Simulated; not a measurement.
`PB1C[SiH]1[ZnH]` + `[SH][GaH2]` → `[ZnH][S][GaH2]` + `PB1C[SiH2]1` at 298.15 K and 1 bar (cleavage of the Zn–Si bond).

Isolated molecules relaxed with PBE0-D4/def2-TZVP; ΔE leaves out vibrations. CCSD(T)/CBS is the MP2 limit (def2-TZVPP, def2-QZVPP) plus CCSD(T) − MP2 in def2-TZVPP, frozen cores. For Ga outer-core shells are correlated without core-valence functions, which leaves a few kJ/mol of doubt a bond. Scalar relativity is left out up to krypton. One conformer a species, not always the lowest.

```csv
species,CCSD(T)/CBS energy (Eh),H − E (kJ/mol),S (J/(mol·K))
`PB1C[SiH]1[ZnH]`,-2474.78858,188.8,390.5
`[SH][GaH2]`,-2323.53734,73.1,277.9
`[ZnH][S][GaH2]`,-4101.94463,75.6,337.0
`PB1C[SiH2]1`,-696.40651,185.7,328.9
```

H − E and S are ideal-gas, rigid-rotor, harmonic terms from PBE0-D4/def2-TZVP, for one conformer and one mirror image of each species. 1 Eh = 2625.50 kJ/mol, R = 8.31446 J/(mol·K).

By hand: ΔE, ΔH, ΔS and ΔG.

ΔE = (-4101.94463) + (-696.40651) − (-2474.78858) − (-2323.53734) = -0.02522 Eh = -66.2 kJ/mol. Δ(H − E) = 75.6 + 185.7 − 188.8 − 73.1 = -0.6, so ΔH = -66.8 kJ/mol. ΔS = 337.0 + 328.9 − 390.5 − 277.9 = -2.5 J/(mol·K). ΔG = -66.8 − 298.15 × (-2.5)/1000 = -66.1 kJ/mol.

By hand: the equilibrium constant, and the temperature at which ΔG would vanish if ΔH and ΔS stayed fixed.

log₁₀ K = −ΔG/(RT ln 10) = 11.6. ΔG = 0 at ΔH/ΔS = 26720 K, far beyond where these terms or the molecules hold.

The number of gas molecules stays the same, so ΔS is small and ΔH decides. A doubt of 5 kJ/mol in ΔE shifts log₁₀ K by 0.9 here. Other conformers and mirror images would add mixing entropy, several J/(mol·K) or more a flexible species. Modes under 60 cm⁻¹, often nearly free rotors, make the harmonic entropy too high. These are equilibria of isolated gas molecules and say nothing of rates. Largest T1 diagnostic: 0.017 (customary marks: 0.02 for closed shells, 0.045 for open ones).

Wall-clock times of runs on species here (5 to 11 atoms): PBE0-D4/def2-TZVPP single point (4 runs), 1.5 to 7.5 s each on 2 to 4 threads; MP2/def2-QZVPP single point (2 runs), 6.5 to 47 s each on 2 threads; PBE0-D4/def2-TZVP relaxation (4 runs), 8.5 to 97 s each on 2 to 4 threads; CCSD(T)/def2-TZVPP single point (2 runs), 10 s to 2.8 min each on 2 threads; PBE0-D4/def2-TZVP vibrational analysis (4 runs), 30 s to 4.9 min each on 2 to 4 threads. They ran on various Arm Neoverse and Intel Xeon processors (where recorded). Some hosts were shared, and the program was a development build.
